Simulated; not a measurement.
Saddle point of CH6BFO2, closed shell (CH₅BO₂ ([CH3][B]([OH])[OH]) + HF → BH₂O₂F ([OH][B]([OH])[F]) + CH₄; bonds formed: B1–F6, C2–H5; bonds broken: B1–C2, H5–F6), PBE0-D4/def2-TZVP structure:

| atom | x (Å) | y (Å) | z (Å) |
| --- | --- | --- | --- |
| B1 | -0.3467 | 0.0764 | -0.4618 |
| C2 | 0.4961 | -0.0332 | 1.0956 |
| O3 | -0.7726 | -1.1197 | -0.9897 |
| O4 | -1.1862 | 1.1565 | -0.4398 |
| H5 | 1.0658 | 0.3342 | -0.0856 |
| F6 | 1.1206 | 0.4902 | -1.2496 |
| H7 | -0.4801 | -0.1841 | 1.5592 |
| H8 | 1.0973 | -0.9214 | 1.2922 |
| H9 | 0.9225 | 0.8421 | 1.5925 |
| H10 | -0.0679 | -1.7397 | -1.1810 |
| H11 | -1.8486 | 1.0989 | -1.1320 |

Energies are electronic, without zero-point energy. Barriers and step energies count from the start structure reached by relaxing down the imaginary mode; all methods use the PBE0-D4 structures, on which another method's saddle can fall below an end. Program: an electronic-structure code. Basis: def2-TZVPP, with def2-QZVPP for the basis limit. Cores are frozen in the correlated methods. B3LYP uses VWN-RPA correlation. Extrapolation: Hartree–Fock as exp(−7.88 √X), correlation as X^−2.97.

| method | barrier (eV) | step energy (eV) |
| --- | --- | --- |
| SPW92 | ? | -0.866 |
| PBE-D4 | 1.584 | -1.010 |
| BLYP-D4 | 1.787 | -1.108 |
| r2SCAN-D4 | ? | -1.145 |
| B97M-V | 1.831 | -1.211 |
| PBE0-D4 | 1.756 | -1.047 |
| B3LYP-D4 | 1.905 | -1.131 |
| r2SCAN0-D4 | 1.781 | -1.143 |
| BHLYP-D4 | 2.101 | -1.190 |
| CAM-B3LYP-D4 | ? | -1.129 |
| wB97X-V | 1.833 | -1.111 |
| wB97M-V | 1.803 | -1.115 |
| B2PLYP | 1.928 | -1.145 |
| PBE-QIDH | 1.859 | -1.083 |
| RPA on PBE | 1.878 | -1.146 |
| HF | 2.564 | -1.402 |
| MP2 | 1.855 | -1.092 |
| CCSD | 2.035 | -1.154 |
| CCSD(T) | 1.919 | -1.122 |

Question: Fill in the withheld barriers. (An estimate is asked for; the value comes from the calculation.)

Answer: The calculation gives: r2SCAN-D4 1.641; SPW92 1.305; CAM-B3LYP-D4 1.900 eV. Each is the energy of the saddle less that of the start structure, by the same method.

For comparison, the barrier by CCSD(T) at an estimated basis limit (MP2 extrapolated from triple and quadruple zeta, plus CCSD(T) − MP2 in triple zeta) is 1.967 eV.

The T1 diagnostic stays at or below 0.013. The start structure is not quite a true minimum (one mode of 33i cm⁻¹). The end structure is not quite a true minimum (one mode of 39i cm⁻¹).

Labels in which every atom is bracketed show which atoms are joined, not bond orders.

For scale, one of the runs: CCSD(T)/def2-TZVPP, 239 basis functions, launched by `dft run in.yaml --threads 4 --pin off --events-out ev --progress --plain --max-ram 9574MiB`. Time: 92 s of wall clock on 4 CPU threads of an Intel Xeon Platinum 8259CL; the host was shared. Peak host memory: 5 GiB.
